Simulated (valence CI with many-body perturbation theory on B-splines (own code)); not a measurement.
**Th IX: key properties**

Calculated by valence CI with perturbative core correlation (CI+MBPT): four valence electrons over a frozen Dirac-Fock core [Xe] 4f14 5d10, a basis of 7 s, 7 p, 7 d, 7 f, 4 g, 2 h functions for each j, with the one-electron correlation potential Σ1 (screened to all orders), the two-electron term Σ2, the three-electron term Σ3, Breit, model QED; selected single and double excitations, second order for the rest, scaled by the run's own slope (own B-spline code, finite nucleus).

No measured spectrum was set against this ion. As an estimate, levels hold to about 250 cm⁻¹ or 0.2 % of their energy and the worst to 1 %, as in measured heavy ions of charge 2 to 7; those with d or f electrons hold less well.

Levels are named by their leading jj configuration (3d3/2^4 stands for four electrons in 3d with j = 3/2), which in mixed levels can hold well under half, so a name can repeat and another be missing.

Rates and lifetimes use the calculated energies. Strong lines usually hold to 10 to 20 %, long lifetimes can be off by a factor of two.

(1) What is the ground level?

(2) Among levels below 343710 cm⁻¹, which E1 lines absorb most strongly from the ground level?

(3) Where does the other parity begin?

(4) Name the longest-lived excited levels whose lifetime is computed, and their main decay.

(5) What is the ionisation energy?

Results:

(1) (6s^2 6p1/2^2) J=0, composition 73 % 6s²6p² ³P + 26 % 6s²6p² ¹S.

(2) to (6s^2 6p1/2 6d3/2) J=1 at 32.71 nm, f = 2.79; to (6s 6p1/2^2 6p3/2) J=1 at 41.30 nm, f = 0.626; to (6s 6p1/2 6p3/2^2) J=1 at 30.81 nm, f = 0.169.

(3) At (6s 6p1/2^2 6p3/2) J=2, 219470 cm⁻¹.

(4) (5f5/2 6s^2 6p1/2) J=3 at 175570 cm⁻¹ lives 3.69 ms, mostly by E2 to (6s^2 6p1/2 6p3/2) J=2; (6s^2 6p1/2 6p3/2) J=2 at 80726 cm⁻¹ lives 2.66 ms, mostly by E2 to (6s^2 6p1/2^2) J=0; (5f7/2 6s^2 6p1/2) J=4 at 187850 cm⁻¹ lives 690 μs, mostly by E2 to (6s^2 6p1/2 6p3/2) J=2.

(5) 119.16 eV; NIST lists 118 ± 2.2 eV (theoretical).

Run time: the run behind this took 3.4 min on one thread of Arm Neoverse N1. The host was shared, so the time is rough.
